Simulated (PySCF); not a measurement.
Structure problem from calculated spectra and properties.

Elements present: C, Ge and H. Monoisotopic mass: 160.0307 u.

| Property | Result |
| --- | --- |
| NMR, other nuclei | isotropic shieldings of nuclei other than C and H, by class: 1283 (1 Ge) ppm [GIAO PBE/pcSseg-1] |
| Dipole | 0.64 D [CAM-B3LYP/def2-SVPD] |
| 1H NMR | chemical shifts (computed TMS as zero) by class: 4.77 (1 H), 2.52 (1 H), 1.77 (1 H), 1.76 (1 H), 1.60 (1 H), 1.49 (1 H), 1.43 (1 H), 1.25 (1 H), 0.88 (3 H), 0.47 (3 H) ppm [GIAO PBE/pcSseg-1] |
| Polarisability | 102.6 au [CAM-B3LYP/def2-SVPD] |
| Rotational structure | rotational constants A, B, C: 3.297, 1.101, 0.918 GHz [PBE0-D3(BJ)/def2-SVP] |
| 13C NMR | chemical shifts (computed TMS as zero) by class: 43.6 (1 C), 33.2 (1 C), 32.9 (1 C), 17.2 (1 C), 16.2 (1 C), 0.3 (1 C) ppm [GIAO PBE/pcSseg-1] |
| UV, first state | lowest singlet excitation: 6.91 eV (179 nm, f = 0.037) [TDDFT CAM-B3LYP/def2-SVPD] |

Electronic properties: PySCF, gas phase, density fitting. Levels stand in brackets. One conformer (not necessarily the lowest) at the PBE0-D3(BJ)/def2-SVP geometry, without solvent, vibrations or thermal averaging. The calculation is non-relativistic and has no spin–orbit coupling, an omission that weighs most on germanium. Each NMR value is the plain mean over a class of atoms that symmetry, rotation or inversion makes alike.

**Question.** Which formula fits the mass and the elements?

**Answer.** C6H14Ge (calculated 160.0307). No other formula that holds each of these elements comes within 0.0003 u with a fitting electron parity and a possible valence count.

**Question.** Give a SMILES that accounts for the data.

**Answer.** Numbering: `[CH3:1][CH2:2][C@@H:3]1[CH2:4][CH2:5][Ge@H:6]1[CH3:7]`. 6 carbons fall into 6 classes; from least to most shielded: ring sp3 carbon bound to germanium [C3] (43.6 ppm), chain CH2 carbon [C2] (33.2 ppm), four-membered-ring carbon [C4] (32.9 ppm), ring sp3 carbon bound to germanium [C5] (17.2 ppm), methyl carbon [C1] (16.2 ppm), chain sp3 carbon bound to germanium [C7] (0.3 ppm). Hydrogen classes from least to most shielded: 1 H on a germanium bonded to 3 C and H, Ge6 (4.77 ppm), 1 H on a four-membered-ring carbon, C4 (2.52 ppm), 1 H on a four-membered-ring carbon, C4 (1.77 ppm), 1 H on an sp3 carbon bound to germanium, C3 (1.76 ppm), 1 H on a chain CH2 carbon, C2 (1.60 ppm), 1 H on a chain CH2 carbon, C2 (1.49 ppm), 1 H on an sp3 carbon bound to germanium, C5 (1.43 ppm), 1 H on an sp3 carbon bound to germanium, C5 (1.25 ppm), 3 H on a methyl carbon, C1 (0.88 ppm), 3 H on an sp3 carbon bound to germanium, C7 (0.47 ppm). The other shieldings belong to: 1283 ppm, germanium bonded to 3 C and H [Ge6]. The optimised geometry has point group C1 and is an asymmetric top. Structure: `C([C@@H]1C[CH2][Ge@H]1[CH3])C`. Computed isomers that give other values at the same levels: `C=C(C)[C@@H](C)[CH2][GeH3]` (13C chemical shifts (computed TMS as zero) by class: 157.0 (1 C), 117.6 (1 C), 47.0 (1 C), 26.0 (1 C), 18.8 (1 C), 17.6 (1 C) ppm); `C[CH](C)[GeH]1[CH2]C[CH2]1` (smallest rotational constant: 1.165 GHz; this holds for the one conformer computed); `CC[C@@H]1C[CH2][Ge@@H]1[CH3]` (rotational constant A: 2.230 GHz; this holds for the one conformer computed). The assignments are read from this structure; whether some other isomer fits the data as well wasn't checked. The mirror image fits equally. NMR values of atoms bound to Ge lack the spin–orbit term that these neighbours bring.

Shape of the structure used: `[CH3:1][CH2:2][C@@H:3]1[CH2:4][CH2:5][Ge@H:6]1[CH3:7]`: C1–C2–C3–C4 -64°.

Wall times with 21 atoms in the input: PBE/pcSseg-1 NMR shielding (2 runs), 56 to 96 s each; PBE0-D3(BJ)/def2-SVP geometry optimisation (3 runs), 2.6 to 4.2 min each; TDDFT CAM-B3LYP/def2-SVPD, 4.9 min. They ran on one thread of Arm Neoverse N1 or Arm Neoverse V1 (where recorded). Each time covers all that its run computed. Some hosts were shared, so the times are rough.
